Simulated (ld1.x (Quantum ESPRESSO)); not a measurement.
## uranium: TM pseudisation with PBE, scalar-relativistic reference atom.

ld1.x (Quantum ESPRESSO) 7.5 was run on this input:

```
&input
   title='U', zed=92., rel=1, dft='PBE', iswitch=3,
   config='[Rn] 5f3 6d1 7s1.75 7p0.25',
   nld=4, rlderiv=3.55, eminld=-4.0, emaxld=5.0, deld=0.02
 /
 &inputp
   pseudotype=2, tm=.true., lloc=-2, rcloc=2.05,
   nlcc=.false.,
   file_pseudopw='U.UPF', file_wfcaegen='ae.wfc', file_wfcncgen='nc.wfc', file_beta='beta', file_chi='chi'
 /
4
7S  1  0   1.75   0.00  3.15  3.15  0.0
6P  2  1   6.00   0.00  3.20  3.20  0.0
6D  3  2   1.00   0.00  3.25  3.25  0.0
5F  4  3   3.00   0.00  1.05  1.05  0.0
 &test
   configts(1)='5f3 6p6 6d1 7s1.75 7p0.25'
 /
```

Command:

```bash
ld1.x < U.in > U.out
```

Resulting log (shortened: banner, matrices, multipoles, cross overlaps and the repeated all-electron block are left out):

```
Program LD1 v.7.5
     --------------------------- All-electron run ----------------------------

     U
     scalar relativistic calculation

     atomic number is 92.00
     dft =PBE   lsd =0 sic =0 latt =0  beta=0.20 tr2=1.0E-14
     Exchange-correlation= PBE
                           (   1   4   3   4   0   0   0)
     mesh =1291 r(mesh) =  99.80432 a.u. xmin = -7.00 dx = 0.01250
     1 Ry =  13.60569312 eV, c = 137.03599908

     n l     nl                  e(Ry)          e(Ha)          e(eV)
     1 0     1S 1( 2.00)     -8534.0188     -4267.0094   -116111.2404
     2 0     2S 1( 2.00)     -1595.6502      -797.8251    -21709.9273
     2 1     2P 1( 6.00)     -1324.6614      -662.3307    -18022.9360
     3 0     3S 1( 2.00)      -402.8920      -201.4460     -5481.6244
     3 1     3P 1( 6.00)      -327.7092      -163.8546     -4458.7108
     4 0     4S 1( 2.00)      -102.6944       -51.3472     -1397.2291
     4 1     4P 1( 6.00)       -78.1502       -39.0751     -1063.2876
     3 2     3D 1(10.00)      -262.7347      -131.3674     -3574.6882
     5 0     5S 1( 2.00)       -22.8322       -11.4161      -310.6485
     5 1     5P 1( 6.00)       -15.2565        -7.6283      -207.5756
     4 2     4D 1(10.00)       -53.5257       -26.7628      -728.2540
     6 0     6S 1( 2.00)        -3.5445        -1.7722       -48.2251
     5 2     5D 1(10.00)        -7.3012        -3.6506       -99.3378
     4 3     4F 1(14.00)       -27.4252       -13.7126      -373.1390
     6 1     6P 1( 6.00)        -1.7348        -0.8674       -23.6027
     5 3     5F 1( 3.00)        -0.2719        -0.1359        -3.6992
     6 2     6D 1( 1.00)        -0.1917        -0.0958        -2.6079
     7 0     7S 1( 1.75)        -0.3280        -0.1640        -4.4621
     7 1     7P 1( 0.25)        -0.0976        -0.0488        -1.3277

     final scf error:  2.9E-15 reached in  36 iterations

     Etot =  -55958.073534 Ry,  -27979.036767 Ha, -761348.376263 eV

     Ekin =   65903.048613 Ry,   32951.524307 Ha,  896656.655303 eV
     Encl = -141737.836770 Ry,  -70868.918385 Ha,-1928441.511006 eV
     Eh   =   20820.382106 Ry,   10410.191053 Ha,  283275.729640 eV
     Exc  =    -943.667484 Ry,    -471.833742 Ha,  -12839.250200 eV

     normalization and overlap integrals

     s(1S/1S) =  1.000000  <r> =   0.0136  <r2> =    0.0003  r(max) =   0.0082
     s(2S/2S) =  1.000000  <r> =   0.0573  <r2> =    0.0039  r(max) =   0.0481
     s(2P/2P) =  1.000000  <r> =   0.0534  <r2> =    0.0035  r(max) =   0.0414
     s(3S/3S) =  1.000000  <r> =   0.1478  <r2> =    0.0250  r(max) =   0.1358
     s(3P/3P) =  1.000000  <r> =   0.1521  <r2> =    0.0269  r(max) =   0.1392
     s(4S/4S) =  1.000000  <r> =   0.3201  <r2> =    0.1156  r(max) =   0.3060
     s(4P/4P) =  1.000000  <r> =   0.3449  <r2> =    0.1350  r(max) =   0.3257
     s(3D/3D) =  1.000000  <r> =   0.1383  <r2> =    0.0224  r(max) =   0.1140
     s(5S/5S) =  1.000000  <r> =   0.6669  <r2> =    0.4969  r(max) =   0.6317
     s(5P/5P) =  1.000000  <r> =   0.7513  <r2> =    0.6332  r(max) =   0.7070
     s(4D/4D) =  1.000000  <r> =   0.3580  <r2> =    0.1474  r(max) =   0.3298
     s(6S/6S) =  1.000000  <r> =   1.4710  <r2> =    2.4164  r(max) =   1.3542
     s(5D/5D) =  1.000000  <r> =   0.8832  <r2> =    0.8857  r(max) =   0.8011
     s(4F/4F) =  1.000000  <r> =   0.3546  <r2> =    0.1472  r(max) =   0.2839
     s(6P/6P) =  1.000000  <r> =   1.8191  <r2> =    3.7259  r(max) =   1.6132
     s(5F/5F) =  1.000000  <r> =   1.4947  <r2> =    2.8348  r(max) =   1.0547
     s(6D/6D) =  1.000000  <r> =   3.2461  <r2> =   12.6606  r(max) =   2.4066
     s(7S/7S) =  1.000000  <r> =   4.0408  <r2> =   18.4655  r(max) =   3.4581
     s(7P/7P) =  1.000000  <r> =   6.0780  <r2> =   42.5275  r(max) =   4.9690

     ------------------------ End of All-electron run ------------------------

     --------------------- Generating NC pseudopotential ---------------------

      Generating local potential from pseudized AE potential:
      Matching radius rcloc =   2.0500
      Enforcing V''(0)=0 (lloc=-2)

      Local pseudo, rcloc= 2.071 Estimated cut-off energy=     7.44 Ry

      Wfc   7S  rcut= 3.168  Using Troullier-Martins method

      Wfc   6P  rcut= 3.168  Using Troullier-Martins method

      Wfc   6D  rcut= 3.249  Using Troullier-Martins method

      Wfc   5F  rcut= 1.055  Using Troullier-Martins method

     ------------------- End of pseudopotential generation -------------------

     Computing logarithmic derivative in   3.56791
     Computing logarithmic derivative in   3.56791
     Computing the partial wave expansion
     R is outside the sphere for l=    0 j= 0.00
     R is outside the sphere for l=    1 j= 0.00
     R is outside the sphere for l=    2 j= 0.00
     R is outside the sphere for l=    3 j= 0.00

     ---------------------- Testing the pseudopotential ----------------------

     U
     scalar relativistic calculation

     atomic number is 92.00   valence charge is 12.00
     dft =PBE   lsd =0 sic =0 latt =0  beta=0.20 tr2=1.0E-14
     mesh =1291 r(mesh) =  99.80432 xmin = -7.00 dx = 0.01250

     n l     nl             e AE (Ry)        e PS (Ry)    De AE-PS (Ry)
     4 3     5F   1( 3.00)       -0.27188       -0.27160       -0.00029
     2 1     6P   1( 6.00)       -1.73477       -1.73476       -0.00000
     3 2     6D   1( 1.00)       -0.19168       -0.19168        0.00000
     1 0     7S   1( 1.75)       -0.32796       -0.32796        0.00000
     3 1     7P   1( 0.25)       -0.09758       -0.10160        0.00402

     eps = 5.4E-15  iter = 47

     Etot =  -55958.073534 Ry,  -27979.036767 Ha, -761348.376263 eV
     Etotps =   -70.169767 Ry,     -35.084884 Ha,    -954.708322 eV

     Ekin =      45.517458 Ry,      22.758729 Ha,     619.296566 eV
     Encl =    -151.498776 Ry,     -75.749388 Ha,   -2061.245856 eV
     Ehrt =      60.945910 Ry,      30.472955 Ha,     829.211344 eV
     Ecxc =      -9.335553 Ry,      -4.667777 Ha,    -127.016673 eV
     Epseu=     -15.798806 Ry,      -7.899403 Ha,    -214.953704 eV

     ---------------------- End of pseudopotential test ----------------------
```

Note: ghost state, extra bound levels that the all-electron valence spectrum of the same l lacks: s at -34.2 eV. A true bound ghost makes a file unfit for plane-wave use.

Generation and configuration tests took about 2.9 s on one core of a shared server CPU.

Transferability test of the new file with ld1.x, input:

```
&input
   title='U', zed=92., rel=1, dft='PBE', iswitch=2,
   config='[Rn] 5f3 6d1 7s1.75 7p0.25'
 /
 &test
   file_pseudo='U.UPF', nconf=8,
   configts(1)='5f3 6p6 6d1 7s1.75 7p0.25',
   configts(2)='5f3 6p6 6d1 7s2 7p0',
   configts(3)='5f3 6p6 6d1 7s1 7p0',
   configts(4)='5f3 6p6 6d1 7s0 7p0',
   configts(5)='5f3 6p6 6d1 7s0 7p1',
   configts(6)='5f2 6p6 6d2 7s2 7p0',
   configts(7)='5f3 6p6 6d0 7s2 7p1',
   configts(8)='5f4 6p6 6d0 7s2 7p0'
 /
```

```bash
ld1.x < U.test.in > U.test.out
```

Pseudopotential blocks of its output, shortened (energy terms left out; the distinct warnings before each block abridged to one line each):

```
     ---------------------- Testing the pseudopotential ----------------------

     n l     nl             e AE (Ry)        e PS (Ry)    De AE-PS (Ry)
     4 3     5F   1( 3.00)       -0.27188       -0.27160       -0.00029
     2 1     6P   1( 6.00)       -1.73477       -1.73476       -0.00000
     3 2     6D   1( 1.00)       -0.19168       -0.19168        0.00000
     1 0     7S   1( 1.75)       -0.32796       -0.32796        0.00000
     3 1     7P   1( 0.25)       -0.09758       -0.10160        0.00402

     eps = 8.2E-15  iter = 43

     Etot =  -55958.073534 Ry,  -27979.036767 Ha, -761348.376262 eV
     Etotps =   -70.169767 Ry,     -35.084884 Ha,    -954.708322 eV

     ---------------------- End of pseudopotential test ----------------------

          ---------------------- Testing the pseudopotential ----------------------

     n l     nl             e AE (Ry)        e PS (Ry)    De AE-PS (Ry)
     4 3     5F   1( 3.00)       -0.24562       -0.24844        0.00282
     2 1     6P   1( 6.00)       -1.70801       -1.71047        0.00246
     3 2     6D   1( 1.00)       -0.17091       -0.17212        0.00122
     1 0     7S   1( 2.00)       -0.31116       -0.31195        0.00079
     3 1     7P   1( 0.00)       -0.08447       -0.08905        0.00457

     eps = 7.3E-15  iter = 65

     Etot =  -55958.130614 Ry,  -27979.065307 Ha, -761349.152876 eV
     Etotps =   -70.225902 Ry,     -35.112951 Ha,    -955.472066 eV
     dEtot_ae =      -0.057080 Ry
     dEtot_ps =      -0.056134 Ry,   Delta E=      -0.000946 Ry

     ---------------------- End of pseudopotential test ----------------------

          Warning: convergence not achieved
     ---------------------- Testing the pseudopotential ----------------------

     n l     nl             e AE (Ry)        e PS (Ry)    De AE-PS (Ry)
     4 3     5F   1( 3.00)       -0.68921       -0.68703       -0.00218
     2 1     6P   1( 6.00)       -2.15432       -2.15350       -0.00082
     3 2     6D   1( 1.00)       -0.57868       -0.57930        0.00063
     1 0     7S   1( 1.00)       -0.68279       -0.68389        0.00110
     3 1     7P   1( 0.00)       -0.39231       -0.40052        0.00821  !

     eps = 2.3E-10  iter =201

     Etot =  -55957.637736 Ry,  -27978.818868 Ha, -761342.446930 eV
     Etotps =   -69.731793 Ry,     -34.865896 Ha,    -948.749376 eV
     dEtot_ae =       0.435798 Ry
     dEtot_ps =       0.437974 Ry,   Delta E=      -0.002177 Ry

     ---------------------- End of pseudopotential test ----------------------

          ---------------------- Testing the pseudopotential ----------------------

     n l     nl             e AE (Ry)        e PS (Ry)    De AE-PS (Ry)
     4 3     5F   1( 3.00)       -1.20052       -1.19028       -0.01025  !
     2 1     6P   1( 6.00)       -2.66632       -2.66074       -0.00559  !
     3 2     6D   1( 1.00)       -1.04224       -1.04165       -0.00059
     1 0     7S   1( 0.00)       -1.09575       -1.09724        0.00149
     3 1     7P   1( 0.00)       -0.74369       -0.75647        0.01278  !

     eps = 3.3E-15  iter =  9

     Etot =  -55956.752231 Ry,  -27978.376116 Ha, -761330.399020 eV
     Etotps =   -68.844576 Ry,     -34.422288 Ha,    -936.678172 eV
     dEtot_ae =       1.321303 Ry
     dEtot_ps =       1.325192 Ry,   Delta E=      -0.003889 Ry

     ---------------------- End of pseudopotential test ----------------------

          ---------------------- Testing the pseudopotential ----------------------

     n l     nl             e AE (Ry)        e PS (Ry)    De AE-PS (Ry)
     4 3     5F   1( 3.00)       -0.78577       -0.76631       -0.01946  !
     2 1     6P   1( 6.00)       -2.25156       -2.23787       -0.01370  !
     3 2     6D   1( 1.00)       -0.65315       -0.64780       -0.00535  !
     1 0     7S   1( 0.00)       -0.74108       -0.73900       -0.00208
     3 1     7P   1( 1.00)       -0.44395       -0.44916        0.00522  !

     eps = 8.9E-15  iter = 10

     Etot =  -55957.343855 Ry,  -27978.671928 Ha, -761338.448471 eV
     Etotps =   -69.445033 Ry,     -34.722517 Ha,    -944.847812 eV
     dEtot_ae =       0.729679 Ry
     dEtot_ps =       0.724734 Ry,   Delta E=       0.004945 Ry

     ---------------------- End of pseudopotential test ----------------------

          Warning: convergence not achieved
     ---------------------- Testing the pseudopotential ----------------------

     n l     nl             e AE (Ry)        e PS (Ry)    De AE-PS (Ry)
     4 3     5F   1( 2.00)       -0.46624       -0.47431        0.00807  !
     2 1     6P   1( 6.00)       -1.85970       -1.87521        0.01550  !
     3 2     6D   1( 2.00)       -0.22801       -0.23077        0.00276
     1 0     7S   1( 2.00)       -0.33744       -0.33419       -0.00326
     3 1     7P   1( 0.00)       -0.08972       -0.09926        0.00954  !

     eps = 2.0E-09  iter =201

     Etot =  -55957.972255 Ry,  -27978.986127 Ha, -761346.998284 eV
     Etotps =   -70.067460 Ry,     -35.033730 Ha,    -953.316360 eV
     dEtot_ae =       0.101280 Ry
     dEtot_ps =       0.102307 Ry,   Delta E=      -0.001028 Ry

     ---------------------- End of pseudopotential test ----------------------

          Warning: convergence not achieved
     ---------------------- Testing the pseudopotential ----------------------

     n l     nl             e AE (Ry)        e PS (Ry)    De AE-PS (Ry)
     4 3     5F   1( 3.00)       -0.42192       -0.41576       -0.00615  !
     2 1     6P   1( 6.00)       -1.88262       -1.87724       -0.00538  !
     3 2     6D   1( 0.00)       -0.29298       -0.28924       -0.00375
     1 0     7S   1( 2.00)       -0.40299       -0.39954       -0.00345
     3 1     7P   1( 1.00)       -0.14391       -0.14763        0.00372

     eps = 1.4E-11  iter =201

     Etot =  -55958.013485 Ry,  -27979.006743 Ha, -761347.559252 eV
     Etotps =   -70.114068 Ry,     -35.057034 Ha,    -953.950499 eV
     dEtot_ae =       0.060049 Ry
     dEtot_ps =       0.055699 Ry,   Delta E=       0.004350 Ry

     ---------------------- End of pseudopotential test ----------------------

          ---------------------- Testing the pseudopotential ----------------------

     n l     nl             e AE (Ry)        e PS (Ry)    De AE-PS (Ry)
     4 3     5F   1( 4.00)       -0.05938       -0.05658       -0.00280
     2 1     6P   1( 6.00)       -1.56718       -1.56085       -0.00633  !
     3 2     6D   1( 0.00)       -0.11786       -0.11818        0.00032
     1 0     7S   1( 2.00)       -0.28109       -0.28454        0.00344
     3 1     7P   1( 0.00)       -0.07590       -0.07727        0.00138

     eps = 4.0E-15  iter = 27

     Etot =  -55958.138183 Ry,  -27979.069092 Ha, -761349.255859 eV
     Etotps =   -70.229580 Ry,     -35.114790 Ha,    -955.522114 eV
     dEtot_ae =      -0.064649 Ry
     dEtot_ps =      -0.059813 Ry,   Delta E=      -0.004837 Ry

     ---------------------- End of pseudopotential test ----------------------
```
